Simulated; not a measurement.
The numbers below are computed, except where a source is named.
Task: Code: a radial shooting solver on a logarithmic mesh with Libxc functionals. Model: scalar-relativistic Kohn-Sham, LB94 model potential, spin-unpolarised, spherical densities, finite nucleus; Fermi nuclear charge, rms radius of each element as measured or else 0.836 A^(1/3) + 0.57 fm. Response by self-consistent Sternheimer equations with the Hartree and adiabatic LDA kernel, the relativistic mass of each level held fixed and spin-orbit coupling left out. For heavy and open-shell atoms this level of theory can miss by tens of per cent. Estimate the static dipole polarisabilities of Hs3+ ([Rn] 5f14 6d4 7s1) and In3+ ([Kr] 4d10) and the C6 coefficients of the three pairs.

Result: alpha = 12.03 and 3.467 bohr^3; C6 = 90.69 (Hs3+-Hs3+), 36.16 (Hs3+-In3+), 15.44 (In3+-In3+) hartree bohr^6.

Of two timed runs behind this, the shorter needed 1 s of wall time and the longer 2.2 s, on one thread (processor not recorded).
